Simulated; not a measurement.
`CC(F)[SiH2][CH2][InH2]` + H₂ → `[SiH3][CH2][InH2]` + `CCF`  (hydrogenolysis of the Si–C bond)

Computed with an electronic-structure code on PBE0-D4/def2-TZVP structures; ΔE is electronic, products minus reactants. CCSD(T)/CBS is the MP2 limit (def2-TZVPP, def2-QZVPP) plus CCSD(T) − MP2 in def2-TZVPP, frozen cores. This one scheme is used for every species. DFT in def2-TZVPP. def2 core potentials past Kr. For In outer-core shells are correlated without core-valence functions, which leaves a few kJ/mol of doubt a bond. Each species was taken in one conformer, which may not be the lowest. Close contacts that the SMILES don't draw, and that count in the energies: In···F 2.49 Å in `CC(F)[SiH2][CH2][InH2]`.

CCSD(T)/CBS gives -2.8 kJ/mol.

**Question.** Another level gave -12.1 kJ/mol. Which?
A. PBE/def2-TZVPP
B. CAM-B3LYP/def2-TZVPP
C. BLYP-D4/def2-TZVPP
D. CAM-B3LYP-D4/def2-TZVPP

**Answer.** D. CAM-B3LYP-D4 -12.1, PBE -19.9, BLYP-D4 -3.9, CAM-B3LYP -24.9 kJ/mol.

**Question.** What do rigid-rotor, harmonic-oscillator terms from PBE0-D4/def2-TZVP frequencies (298.15 K, 1 bar) make of the CCSD(T)/CBS value? (An estimate is asked.)

**Answer.** The calculation gave: ΔZPE = +17.9 kJ/mol, ΔH = +11.2 kJ/mol, ΔS = 74 J/(mol·K), ΔG = -10.8 kJ/mol.

Largest T1 diagnostic among the species: 0.013.

From PBE to PBE0 (25 % exact exchange), in def2-TZVPP and without D4, ΔE moves by −4.6 kJ/mol. The D4 term adds +21.8 kJ/mol with B3LYP and +12.2 kJ/mol with PBE0; it sums over pairs of atoms, weighted by their polarisabilities, and B3LYP, whose exchange is more repulsive, gets the larger term. In def2-TZVPP, CCSD(T) changes the Hartree–Fock value by +42.1 kJ/mol (the triples alone add +8.0 kJ/mol) and MP2 changes it by +46.7 kJ/mol.

B3LYP here is the variant with VWN-RPA as its local correlation; programs differ in this.

CCSD(T)/CBS has its own doubt, a few kJ/mol and more with outer-core shells, so smaller differences from it don't rank the levels.

Wall times of runs on species here (2 to 16 atoms): CCSD(T)/def2-QZVPP single point, 0.15 s on 2 threads; PBE0-D4/def2-TZVPP single point (4 runs), 0.05 to 4.9 s each on 2 threads, plus one NVIDIA H100 GPU for one of the runs; MP2/def2-QZVPP single point (3 runs), 4.7 to 29 s each on 2 threads, plus one NVIDIA H100 GPU for one of the runs; PBE0-D4/def2-TZVP vibrational analysis (4 runs), 0.15 s to 3.3 min each on 2 threads, plus one NVIDIA H100 GPU for one of the runs. They ran on AMD EPYC 7R13 or Arm Neoverse V1 (where recorded). Some hosts and some GPUs were shared, so the times are rough. The program was a development build.
